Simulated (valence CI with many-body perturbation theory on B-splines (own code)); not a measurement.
Results of a calculation; reference values are marked as such.
Sensitivity of CI+MBPT for Sg⁺

Level of theory: valence CI with perturbative core correlation (CI+MBPT): five valence electrons over a frozen Dirac-Fock core [Rn] 5f14, a basis of 6 s, 6 p, 5 d, 5 f, 1 g functions for each j, with the one-electron correlation potential Σ1 (screened to all orders), the two-electron term Σ2, the three-electron term Σ3, Breit, model QED; selected single and double excitations, second order for the rest, scaled by the run's own slope (own B-spline code, finite nucleus).

For open d shells near neutrality this method errs by about 400 cm⁻¹ on average, and by 1,000 to 3,000 in the worst levels. Among the levels kept, up to 1700 cm⁻¹ of a level comes from second order outside the variational space, and about a tenth of that is noise between levels of different J, which matters for small intervals.

The reference run has the lowest level 6d³7s² ⁴F_3/2 and an ionisation energy of 16.6622 eV. Its largest variational space holds 10000 state functions.

Names give the largest LS component (configuration and term), which can be under half, so a name can repeat, a term be missing and a line seem to break the LS rules; names also repeat where a configuration has a term twice. Letters in brackets count levels of one name in rising energy.

Changed runs:
A. screening of Σ1 on → off
B. correlating orbitals by l 3 3 3 3 1 → 4 6 2 1 1
C. highest l in the core sums 6 → 3; QED terms on → off
D. start configuration 6d3 7s2 → 6d3 7s3 (bad on purpose)

Excitation energies of the reference run in cm⁻¹, and shifts in cm⁻¹:

```
                 Level  Reference        A        B        C
      6d⁴7s ⁶D_1/2 [a]       5043    +1040     +7.9    -2008
         6d³7s² ⁴F_5/2       6928    +1036      -19      -85
         6d³7s² ⁴P_3/2       8599    +1288     -4.0         
         6d³7s² ⁴F_7/2      11085    +1281     -1.8     -194
          6d⁴7s ⁶D_3/2      12766    +1917      -31    -1341
      6d⁴7s ⁶D_1/2 [b]      13064    +1666      -14    -1101
         6d³7s² ²G_9/2      13178    +1247      +24     -260
          6d⁴7s ⁶D_5/2      14608    +2459      -45    -2244
         6d³7s² ⁴P_5/2      17076    +2036      +17    -1024
          6d⁴7s ⁶D_7/2      17416    +2567      -40    -2164
          6d⁴7s ⁶D_9/2      18452    +2252      +11    -1780
         6d³7s² ²G_7/2      19224    +2106      +42     -597
Ionisation energy (eV)    16.6622  +0.3473  -0.0062  +0.0149
```

A blank means that the level has no clear partner in that run.

Run D: It gave no result: a shell was given more electrons than it holds. The program said: "a valence shell holds more than 4l+2 electrons".

Time and hardware: 4 of the runs behind this took 1.9 to 2.6 min of wall time each, on one thread of Arm Neoverse V1. The hosts were shared with other jobs.
